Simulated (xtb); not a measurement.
CN, charge -1, singlet, geometry from GFN2-xTB (a state made from the parent by changing its charge). Base run: GFN2-xTB (xtb).

Geometry (Å):
```xyz
2

C      0.0000     0.0000    -0.6462
N      0.0000     0.0000     0.5539
```
Charge -1, spin multiplicity 1.
All else is at xtb's defaults.
Base energy -5.11362 Eh.

The base run was repeated with changes; each row names its change, and settings that it needs were set with it.

```
change          ΔE vs base (kJ/mol)  HOMO-LUMO gap (eV)  G_solv (kcal/mol)  SCF cycles
--------------  -------------------  ------------------  -----------------  ----------
base                           0.00                4.43                  -          10
etemp = 10000                 -37.1                4.50                  -          11
gbsa = toluene               -256.9                4.44             -61.73          11
acc = 30                       0.00                4.43                  -           8
etemp = 3000                  -0.03                4.43                  -          10
acc = 0.1                      0.00                4.43                  -          11
alpb = hexane                -200.1                4.43             -47.93          10
```

ALPB and GBSA are two models with their own fitted parameters for each solvent, which aren't always the measured dielectric constant.
